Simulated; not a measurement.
C2H6MgO2⁺, that is Mg(OMe)2 with one electron fewer. Charge 1, multiplicity 2. Geometry r2SCAN-D4/def2-SVP, that of the neutral singlet; atoms count from 1.

```xyz
11

Mg   -0.008   -0.007   -0.009
O     0.204   -1.478    0.957
C     0.376   -2.615    1.716
H    -0.111   -3.501    1.257
H    -0.054   -2.506    2.734
H     1.447   -2.872    1.848
O    -0.218    1.465   -0.972
C    -0.374    2.617   -1.714
H    -1.178    2.519   -2.473
H     0.552    2.888   -2.263
H    -0.637    3.489   -1.081
```

(1) Estimate the Mulliken populations from the PBE0/def2-TZVP orbitals of the program.

(2) Where does the spin sit?

(3) And the Mayer bond orders between heavy atoms (over 0.3)?

Answers

(1) 
| atom | charge (e) | spin (α − β) |
| --- | --- | --- |
| Mg1 | 1.22 | -0.03 |
| O2 | -0.44 | 0.40 |
| C3 | -0.21 | 0.01 |
| H4 | 0.20 | 0.07 |
| H5 | 0.17 | 0.01 |
| H6 | 0.18 | 0.03 |
| O7 | -0.44 | 0.40 |
| C8 | -0.21 | 0.01 |
| H9 | 0.20 | 0.07 |
| H10 | 0.17 | 0.01 |
| H11 | 0.18 | 0.03 |
Mulliken values depend strongly on the basis.

(2) Summed by element: Mg -0.03, O 0.80, C 0.02, H 0.22, of 1 unpaired in all. Largest on single atoms: O7 0.40, O2 0.40, H9 0.07.

(3) Mg1–O2 0.67 (1.77 Å); Mg1–O7 0.67 (1.77 Å); O2–C3 0.96 (1.38 Å); O7–C8 0.96 (1.38 Å).
